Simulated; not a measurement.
Q: These are the eigenvalues of the occupied orbitals of an atom or ion with whole-number occupations (hartree). All-electron calculation, scalar-relativistic Kohn-Sham, PW91, spin-unpolarised, spherical densities, finite nucleus; Fermi nuclear charge, rms radius of each element as measured or else 0.836 A^(1/3) + 0.57 fm. Program: a radial shooting solver on a logarithmic mesh with Libxc functionals.

| orbital | eigenvalue |
|---|---|
| 1s | -5940.126 |
| 2s | -1172.356 |
| 2p | -918.9306 |
| 3s | -308.1415 |
| 3p | -239.7790 |
| 3d | -192.3471 |
| 4s | -84.48630 |
| 4p | -62.29215 |
| 4d | -44.21524 |
| 4f | -26.53843 |
| 5s | -20.24386 |
| 5p | -13.01269 |
| 5d | -6.66168 |
| 6s | -3.08069 |
| 6p | -1.35783 |
| 5f | -0.86429 |
| 7s | -0.23614 |
| 6d | -0.10968 |

Which element is it, and in what charge state? The configuration may be excited.

A: Z = 105, dubnium, charge 0: Db in [Rn] 5f14 6d3 7s2. The list shows which subshells hold electrons but not how many an open one holds; the 1s level, -5940.1 hartree, gives Z - s = 109.0 by -(Z - s)^2/2, which with screening and relativity narrows Z to a few neighbours, and the depths of the outer levels then fix element, charge and occupations together.

Timing: the calculation behind this needed 0.2 s of wall time on one thread (processor not recorded).
